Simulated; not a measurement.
Reactions of `[OH][GeH]([F])[SiH2]Cl`.

Calculated with an electronic-structure code (gas phase, PBE0-D4/def2-TZVP geometries, no zero-point term in ΔE). CCSD(T)/CBS is the MP2 limit (def2-TZVPP, def2-QZVPP) plus CCSD(T) − MP2 in def2-TZVPP, frozen cores. This one scheme is used for every species. For Ge outer-core shells are correlated without core-valence functions, which leaves a few kJ/mol of doubt a bond. Scalar relativity is left out up to krypton. One conformer a species, not always the lowest.

Order these by ΔE at CCSD(T)/CBS, lowest first. (Best estimate.)
A. `[OH][GeH]([F])[SiH2]Cl` + `CNCS` → `[OH][GeH]([F])[SH]` + `CNC[SiH2]Cl`
B. `[OH][GeH]([F])[SiH2]Cl` + `CB(N)[SiH3]` → `[OH][GeH]([F])[SiH3]` + `CB(N)[SiH2]Cl`
C. `[OH][GeH]([F])[SiH2]Cl` + `BN` → `BN[SiH2]Cl` + `[OH][GeH2][F]`
D. `[OH][GeH]([F])[SiH2]Cl` + `COBCl` → `[OH][GeH]([F])[SiH3]` + `COB(Cl)Cl`
E. `[OH][GeH]([F])[SiH2]Cl` + `CO[Si](F)(F)F` → `F[Si](F)(F)[SiH2]Cl` + `C[O][GeH]([OH])[F]`
F. `[OH][GeH]([F])[SiH2]Cl` + `CNC(C)C` → `CC(C)N(C)[SiH2]Cl` + `[OH][GeH2][F]`
G. `[OH][GeH]([F])[SiH2]Cl` + `CN([SiH3])[SiH2]Cl` → `CN([SiH2]Cl)[SiH2]Cl` + `[OH][GeH]([F])[SiH3]`

A (-86.1 kJ/mol), F (-60.7 kJ/mol), C (-44.4 kJ/mol), G (-23.0 kJ/mol), B (-9.8 kJ/mol), D (+11.0 kJ/mol), E (+89.8 kJ/mol).

Largest T1 diagnostic: 0.013, for `[OH][GeH]([F])[SiH3]`.

Wall-clock times of runs on species here: CCSD(T)/def2-TZVPP single point (19 runs), 2.1 s to 12 min each. They ran on 2 to 4 threads of various AMD EPYC, Arm Neoverse and Intel Xeon processors (where recorded), plus one NVIDIA H100 GPU for 4 of the runs. Some shared hosts and GPUs; development build.
